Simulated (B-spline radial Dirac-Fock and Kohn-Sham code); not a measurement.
Model: multi-electron Dirac-Fock with separately optimised hole states, Breit and Lamb-shift corrections added in first order. Program: a radial finite-basis atomic code. Free neutral atoms.

Q: Order these X-ray lines by photon energy, lowest first.
A. Ac Kα2
B. Fr Kβ3
C. Tm Kα1
D. Pa Kα1
E. Pu Kβ3
F. Re Kα1

A: C (50738.6 eV), F (61136.6 eV), A (87669.7 eV), D (95863.1 eV), B (96802.0 eV), E (116223.7 eV).

Values without a named source are computed, but for edge energies of neutral atoms, which are taken from tables.
